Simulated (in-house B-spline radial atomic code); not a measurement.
Ionisation energies with and without relativity, with size and susceptibility from the Dirac run. Dirac energy differences include first-order Breit, QED and recoil terms. NIST's values go from ground level to ground level; the uncertainty of those that are theory runs from under 0.1 % in few-electron ions to several per cent in heavy many-electron ones. Computed with an all-electron radial atomic-structure program (B-spline basis): non-relativistic Hartree-Fock and Dirac-Hartree-Fock, averages of the configuration (point nuclei without relativity, finite nuclei with it).

| ion | configuration | configuration after | ionisation non-relativistic (eV) | ionisation Dirac Breit and QED (eV) | tabulated value (eV) | tabulated kind | radius at density 0.001 (bohr) | diamagnetic susceptibility (10⁻⁶ cm³/mol) |
| --- | --- | --- | --- | --- | --- | --- | --- | --- |
| Mn3+ | [Ar] 3d4 | [Ar] 3d3 | 49.21 | 48.94 | 51.21 | semi-empirical | 2.721 | -10.412 |
| Tc3+ | [Kr] 4d4 | [Kr] 4d3 | 41.14 | 40.61 | 41 | tabulated theory | 3.246 | -20.716 |
| Re3+ | [Xe] 4f14 5d4 | [Xe] 4f14 5d3 | 39.22 | 38.02 | 39.1 | tabulated theory | 3.407 | -28.841 |
| Bh3+ | [Rn] 5f14 6d4 | [Rn] 5f14 6d3 | 37.08 | 34.98 | 37.3 | semi-empirical | 3.653 | -41.555 |

Time and hardware: 16 timed runs behind this needed 0.05 to 2.2 s of wall time each (median 0.62 s), on one thread (processor not recorded).
